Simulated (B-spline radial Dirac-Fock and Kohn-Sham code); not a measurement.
**Scattering functions of Am⁵⁺**

System: americium as Am⁵⁺, configuration [Rn] 5f4.

Level of theory: Dirac-Fock orbitals of the configuration average with a finite nucleus; a radial finite-basis atomic code. f₀ is the Fourier transform of the spherical electron density, S the Waller-Hartree incoherent function, and s = sin θ/λ. The electron scattering factor follows from the Mott-Bethe formula f_e = 0.023934 Å⁻¹·(Z − f₀)/s².

```
s (Å⁻¹)      f₀       S  f_e (Å)
      0  90.000   0.000        –
   0.05  89.216   0.787   55.371
    0.1  86.988   2.860   19.175
   0.15  83.645   5.598   12.079
    0.2  79.616   8.478    9.205
   0.25  75.322  11.274    7.536
    0.3  71.086  13.955    6.359
   0.35  67.106  16.513    5.450
    0.4  63.465  18.914    4.717
   0.45  60.168  21.134    4.117
    0.5  57.179  23.188    3.621
    0.6  51.933  26.961    2.863
    0.7  47.417  30.485    2.324
    0.8  43.467  33.800    1.927
    0.9  39.999  36.888    1.625
      1  36.948  39.741    1.389
    1.1  34.241  42.349    1.202
    1.2  31.810  44.699    1.050
    1.4  27.572  48.681    0.823
    1.6  23.992  51.973    0.664
    1.8  21.020  54.874    0.546
      2  18.647  57.535    0.457
    2.5  14.865  63.409    0.307
      3  12.737  68.174    0.219
    3.5  11.013  71.787    0.164
      4   9.380  74.488    0.128
      5   6.800  78.293    0.084
      6   5.387  80.930    0.060
```

f₀ starts at the number of electrons, 90, and has fallen to half at s ≈ 0.76 Å⁻¹. The sum of ⟨r²⟩ over the electrons is 43.12 bohr². For an ion f_e diverges as s goes to zero, because of the net charge.

Values without a named source are computed, but for edge energies of neutral atoms, which are taken from tables.
